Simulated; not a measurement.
A made-up structure of CH₄BNS, closed shell:

| atom | x (Å) | y (Å) | z (Å) |
| --- | --- | --- | --- |
| C1 | -0.1823 | 1.1608 | -1.0166 |
| N2 | 0.2376 | 0.2967 | -0.2337 |
| B3 | 0.7071 | -0.6477 | 0.6226 |
| S4 | -0.3548 | -1.8105 | 1.5268 |
| H5 | -0.4424 | 2.1692 | -0.6751 |
| H6 | -0.3113 | 0.9552 | -2.0853 |
| H7 | 0.3077 | -2.8966 | 2.0075 |
| H8 | -1.5368 | -1.3839 | 1.0518 |

It is relaxed with PBE-D4/def2-SVP and then PBE0-D4/def2-TZVP. Atoms count as bonded within 1.22 times the sum of their covalent radii (H–H: 0.88 Å). The end point is not checked to be a true minimum.

Question: Does its bonding change? (Judge from chemistry; the calculation decides.)

Answer: The calculation gives: No: no bond forms or breaks.

Where it ends: The first stage lowers the energy by 1.97 eV in 18 steps. It ends as CH₄BNS ([CH2][N][B][SH2]):
C1  (-0.136, 1.185, -1.043)
N2  (0.232, 0.315, -0.205)
B3  (0.753, -0.576, 0.616)
S4  (-0.354, -1.522, 1.722)
H5  (-0.312, 2.217, -0.741)
H6  (-0.273, 0.930, -2.094)
H7  (0.143, -2.763, 1.635)
H8  (-1.628, -1.943, 1.309)
(Å)

Labels in which every atom is bracketed show which atoms are joined, not bond orders.

For scale, one of the runs: PBE0-D4/def2-TZVP relaxation, 154 basis functions, launched by `dft run in.yaml --threads 2 --pin off --events-out ev --progress --plain --max-ram 4352MiB`. Hardware: 2 CPU threads of an Arm Neoverse V2, shared host. Wall time about 37 s.
